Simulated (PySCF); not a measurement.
PySCF input (TPSSh/def2-TZVPD):

```python
from pyscf import gto, scf, dft

mol = gto.M(
    atom='''
    C    -1.87008517   -0.11680077    0.04349366
    C    -0.76880887   -1.09583546    0.06149911
    C     0.55821871   -0.84152646    0.02349954
    C     1.05785173    0.45726265   -0.04088759
    N     1.50459616    1.51158234   -0.09400540
    H    -1.54198019    0.92009811   -0.00644816
    H    -2.52664283   -0.32855154   -0.80672025
    H    -2.49066921   -0.25605973    0.93470207
    H    -1.04825455   -2.14359317    0.11088778
    H     1.30749701   -1.62466096    0.04062151
    H     1.90481821    2.43309113   -0.14063354
    ''',
    basis='def2-tzvpd',
    charge=1,
    spin=0,
    verbose=4,
)

mf = dft.RKS(mol, xc='tpssh').density_fit(auxbasis='def2-universal-jkfit')
mf.grids.level = 3
mf.conv_tol = 1e-9
mf.max_cycle = 100
mf.max_memory = 1500
mf.kernel()
if not mf.converged:
    mf = mf.newton()
    mf.kernel(mf.make_rdm1())
mf.analyze()
```

End of the output:

```
Extra cycle  E= -210.568450384374  delta_E= 2.27e-13  |g|= 4.33e-06  |ddm|= 1.95e-05
converged SCF energy = -210.568450384374
**** SCF Summaries ****
Total Energy =                        -210.568450384373932
Nuclear Repulsion Energy =             150.914819791096534
One-electron Energy =                 -572.981467296680876
Two-electron Energy =                  211.498197121210438
Two-electron Coulomb Energy =          242.079661248010581
DFT Exchange-Correlation Energy =      -30.581464126800132
HOMO-LUMO gap [eV] =                     5.158531339100937
**** MO energy ****
MO #1   energy= -14.5383288829406  occ= 2
MO #2   energy= -10.4447662717798  occ= 2
MO #3   energy= -10.3582552637945  occ= 2
MO #4   energy= -10.3479975780401  occ= 2
MO #5   energy= -10.2941042555581  occ= 2
MO #6   energy= -1.18161912655255  occ= 2
MO #7   energy= -1.0133011929394   occ= 2
MO #8   energy= -0.912223460561336 occ= 2
MO #9   energy= -0.863665334909392 occ= 2
MO #10  energy= -0.797369496499947 occ= 2
MO #11  energy= -0.694028954923304 occ= 2
MO #12  energy= -0.65798997503944  occ= 2
MO #13  energy= -0.629340037636637 occ= 2
MO #14  energy= -0.601655120624564 occ= 2
MO #15  energy= -0.583053924680565 occ= 2
MO #16  energy= -0.562840987957946 occ= 2
MO #17  energy= -0.547027426634185 occ= 2
MO #18  energy= -0.473608917288303 occ= 2
MO #19  energy= -0.284036385580087 occ= 0
MO #20  energy= -0.248506597368369 occ= 0
MO #21  energy= -0.156077395730356 occ= 0
MO #22  energy= -0.139444780516157 occ= 0
MO #23  energy= -0.130367389000571 occ= 0
MO #24  energy= -0.10771790260158  occ= 0
MO #25  energy= -0.102033744625885 occ= 0
MO #26  energy= -0.0715193209887333 occ= 0
MO #27  energy= -0.0604807037320346 occ= 0
MO #28  energy= -0.0569797470580324 occ= 0
MO #29  energy= -0.0515238431574476 occ= 0
MO #30  energy= -0.0510452372775284 occ= 0
MO #31  energy= -0.0262840775272101 occ= 0
MO #32  energy= -0.0212886751487157 occ= 0
MO #33  energy= -0.0101876786510858 occ= 0
MO #34  energy= -0.000175502351040552 occ= 0
MO #35  energy= 0.00170781997544542 occ= 0
MO #36  energy= 0.00842140498416674 occ= 0
MO #37  energy= 0.0224169590290078 occ= 0
MO #38  energy= 0.0474807452747913 occ= 0
MO #39  energy= 0.0478115971699829 occ= 0
MO #40  energy= 0.0590002810165278 occ= 0
MO #41  energy= 0.063074707006548  occ= 0
MO #42  energy= 0.0788530198764238 occ= 0
MO #43  energy= 0.0944987879655452 occ= 0
MO #44  energy= 0.100653551691541  occ= 0
MO #45  energy= 0.103911510338593  occ= 0
MO #46  energy= 0.104656976903393  occ= 0
MO #47  energy= 0.115938779974399  occ= 0
MO #48  energy= 0.119453646990025  occ= 0
MO #49  energy= 0.129085840397552  occ= 0
MO #50  energy= 0.134535314438842  occ= 0
MO #51  energy= 0.139773954767375  occ= 0
MO #52  energy= 0.143602326941119  occ= 0
MO #53  energy= 0.15700049084276   occ= 0
MO #54  energy= 0.161398474690177  occ= 0
MO #55  energy= 0.177315163465051  occ= 0
MO #56  energy= 0.181756888856245  occ= 0
MO #57  energy= 0.20436805239531   occ= 0
MO #58  energy= 0.208134471535083  occ= 0
MO #59  energy= 0.212379690086194  occ= 0
MO #60  energy= 0.223324162590536  occ= 0
MO #61  energy= 0.225421198882691  occ= 0
MO #62  energy= 0.244588448918696  occ= 0
MO #63  energy= 0.25163090505698   occ= 0
MO #64  energy= 0.253865716220244  occ= 0
MO #65  energy= 0.26333202966684   occ= 0
MO #66  energy= 0.275678698709727  occ= 0
MO #67  energy= 0.286588102257569  occ= 0
MO #68  energy= 0.291265183976154  occ= 0
MO #69  energy= 0.300740386741576  occ= 0
MO #70  energy= 0.300923850725751  occ= 0
MO #71  energy= 0.309212320511887  occ= 0
MO #72  energy= 0.315297012294141  occ= 0
MO #73  energy= 0.321834707183239  occ= 0
MO #74  energy= 0.34597053965196   occ= 0
MO #75  energy= 0.349438538963303  occ= 0
MO #76  energy= 0.364634398693318  occ= 0
MO #77  energy= 0.378422856752186  occ= 0
MO #78  energy= 0.380121375131523  occ= 0
MO #79  energy= 0.385707496524692  occ= 0
MO #80  energy= 0.4130795997698    occ= 0
MO #81  energy= 0.422851156464596  occ= 0
MO #82  energy= 0.436133178994728  occ= 0
MO #83  energy= 0.448933801381334  occ= 0
MO #84  energy= 0.453466493437618  occ= 0
MO #85  energy= 0.472797566813362  occ= 0
MO #86  energy= 0.481207834003595  occ= 0
MO #87  energy= 0.49006941683449   occ= 0
MO #88  energy= 0.502976308310562  occ= 0
MO #89  energy= 0.517577580984039  occ= 0
MO #90  energy= 0.522606607110457  occ= 0
MO #91  energy= 0.528517890451048  occ= 0
MO #92  energy= 0.530906602460943  occ= 0
MO #93  energy= 0.554147781087483  occ= 0
MO #94  energy= 0.572521455566643  occ= 0
MO #95  energy= 0.575688367456879  occ= 0
MO #96  energy= 0.588201256201957  occ= 0
MO #97  energy= 0.589770947754838  occ= 0
MO #98  energy= 0.603160337762624  occ= 0
MO #99  energy= 0.616131452828768  occ= 0
MO #100 energy= 0.631086728684978  occ= 0
MO #101 energy= 0.640016904717757  occ= 0
MO #102 energy= 0.67765586236886   occ= 0
MO #103 energy= 0.701898821106661  occ= 0
MO #104 energy= 0.706918347183958  occ= 0
MO #105 energy= 0.715312850631313  occ= 0
MO #106 energy= 0.746143260629003  occ= 0
MO #107 energy= 0.753861428623191  occ= 0
[...]
```

It need not be the lowest isomer of its formula.
